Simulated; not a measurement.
Coupled-cluster diagnostics for the cluster LiB₇⁻.

Geometry of the doublet (B3LYP-D4/def2-SVPD):

```xyz
8

Li    1.438   -1.196   -0.379
B     0.633    0.063    1.417
B    -0.600   -0.624   -0.475
B    -0.933    0.609    0.766
B    -0.968    1.118   -0.728
B    -0.399   -1.061    1.057
B     0.181    0.350   -1.620
B     0.648    0.741   -0.039
```

Correlated methods freeze 7 core orbitals; core or outer-core shells of Li are correlated, in sets that lack core-valence functions. Another isomer (doublet) lies 1.48 eV lower at PBE0-D4/def2-TZVPD; other spin states weren't run for this one.

(1) Estimate the CCSD(T) correlation energy, the shares of MP2 and (T), T1 and the reference's ⟨S²⟩ for: charge -1, doublet, own geometry in def2-SVPD; and the rough time on 4 threads of Arm Neoverse V1 on a shared host.

Results:

(1) 
```
                           state      basis  correlation (eV)  MP2 share (%)  (T) share (%)     T1  ⟨S²⟩ (pure)  wall time                      remarks
charge -1, doublet, own geometry  def2-SVPD           -19.297           88.8            8.0  0.073  1.66 (0.75)       84 s  large T1, spin-contaminated
```
Customary marks for T1 are 0.02 (closed shells), 0.045 (open shells) and about 0.05 (3d metals). T1 exceeds 0.02 in 1 of 1 rows and 0.045 in 1; the higher it lies, the less the single-reference result can be trusted.
